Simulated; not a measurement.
Results of a calculation; reference values are marked as such.
All-electron atom: Cu2+ in [Ar] 3d8.75 4p0.25 (fractional occupations, a model configuration). Code: a radial shooting solver on a logarithmic mesh with Libxc functionals. Model: Dirac Kohn-Sham, LDA (Slater exchange, Perdew-Wang correlation), spin-unpolarised, spherical densities, finite nucleus; open shells fill j = l - 1/2 first; Fermi nuclear charge, rms radius 3.8823 fm.

Normalised radial functions P(r) = r R(r) (large component), r in bohr:

```
   r/bohr * 3s1/2, o 4p1/2, + 4p3/2 (the largest magnitude, 1.32, reaches the edge; | marks zero, & curves that meet)
 0.003418                             & *
 0.004486                             &  *
 0.005889                             &   *
 0.007729                             &    *
  0.01015                             &     *
  0.01332                             &      *
  0.01734                             &       *
  0.02276                             |&      *
  0.02988                             |&      *
  0.03921                             |&     *
  0.05147                             | & *
  0.06756                             *  &
  0.08868                       *     |  &
   0.1164                  *          |   &
   0.1528               *             |  &
   0.2005                *            | &
   0.2632                         *   &
   0.3455                          &  |        *
   0.4535                       &     |                    *
   0.5953                       &     |                          *
   0.7814                          &  |                       *
    1.026                             | &            *
    1.335                             |      &
    1.753                             | *         &
    2.301                             |*            &
     3.02                             *           &
    3.964                             *       &
    5.203                             *  o+
     6.83                             *&
    8.965                             &
```

3s1/2: eigenvalue -141.98 eV, 2 radial nodes at r = 0.0678, 0.288 bohr, <r> = 0.710 bohr, 90 % of the charge inside 1.07 bohr. 4p1/2: eigenvalue -16.343 eV, 2 radial nodes at r = 0.251, 0.933 bohr, <r> = 2.68 bohr, 90 % of the charge inside 4.01 bohr. 4p3/2 (empty): eigenvalue -16.158 eV, 2 radial nodes at r = 0.255, 0.946 bohr, <r> = 2.71 bohr, 90 % of the charge inside 4.05 bohr.

The run behind this took 0.14 s on one thread (processor not recorded).
